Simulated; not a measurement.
Results of a calculation; reference values are marked as such.
The astatine ion At+, configuration [Xe] 4f14 5d8 6s2 6p4 5f2 (not the ground configuration).

Code: a radial shooting solver on a logarithmic mesh with Libxc functionals. Model: Dirac Kohn-Sham, BLYP, spin-unpolarised, spherical densities, finite nucleus; open shells fill j = l - 1/2 first; Fermi nuclear charge, rms radius 5.5391 fm.

Energy parts (eV):
| part | energy |
|---|---|
| total | -623589.62 |
| kinetic | 735256.12 |
| electron-nucleus | -1583654.50 |
| Hartree | 236114.45 |
| exchange-correlation | -11305.68 |

Orbitals (lengths in bohr, moments of r in powers of bohr; <r^-3> diverges for s and p1/2):
orbital  occ.  eigenvalue (eV)  <r^-3>   <1/r>       <r^4>  small-component weight
1s1/2       2        -95707.72       -   107.1   2.957e-07                1.06e-01
2s1/2       2        -17359.31       -   26.67  0.00004169                2.46e-02
2p1/2       2        -16704.78       -   26.64  0.00002433                2.48e-02
2p3/2       4        -14104.41   26580   20.80  0.00004100                2.15e-02
3s1/2       2        -4255.524       -   9.767    0.001496                8.34e-03
3p1/2       2        -3956.882       -   9.681    0.001286                8.30e-03
3p3/2       4        -3370.661    6371   8.150    0.001885                7.36e-03
3d3/2       4        -2880.920    1124   8.052    0.001222                7.25e-03
3d5/2       6        -2757.611   901.8   7.720    0.001367                7.00e-03
4s1/2       2        -1022.654       -   4.163     0.03196                2.92e-03
4p1/2       2        -891.2158       -   4.056     0.03329                2.83e-03
4p3/2       4        -744.7368    1602   3.526     0.04771                2.46e-03
4d3/2       4        -530.8032   259.2   3.336     0.05326                2.26e-03
4d5/2       6        -503.4770   203.0   3.219     0.05912                2.17e-03
4f5/2       6        -224.5969   46.62   2.908     0.07798                1.82e-03
4f7/2       8        -218.0872   44.03   2.864     0.08232                1.78e-03
5s1/2       2        -211.4651       -   1.781      0.6739                8.47e-04
5p1/2       2        -164.0685       -   1.667      0.8600                7.61e-04
5p3/2       4        -133.5011   332.2   1.477       1.257                6.48e-04
5d3/2       4         -65.0375   40.81   1.234       2.649                4.71e-04
5d5/2       4         -60.8149   31.50   1.193       2.993                4.46e-04
5f5/2       2          -2.7769  0.7045  0.3718        1361                5.25e-05
5f7/2       0          -2.6914  0.6010  0.3518        1606                4.72e-05
6s1/2       2         -36.2444       -  0.7232       19.53                1.84e-04
6p1/2       2         -24.0057       -  0.6255       35.14                1.40e-04
6p3/2       2         -19.5771   46.89  0.5525       54.93                1.13e-04

The highest occupied level is 5f5/2 at -2.777 eV. Summed over all electrons, <r^2> = 99.05 bohr^2, which gives a Langevin (diamagnetic) susceptibility term of -78.4 x 10^-6 cm^3/mol. The electron density at the nucleus is 3.505e+06 e/bohr^3.

Cost: the run behind this took 0.3 s of wall time on one thread (processor not recorded).
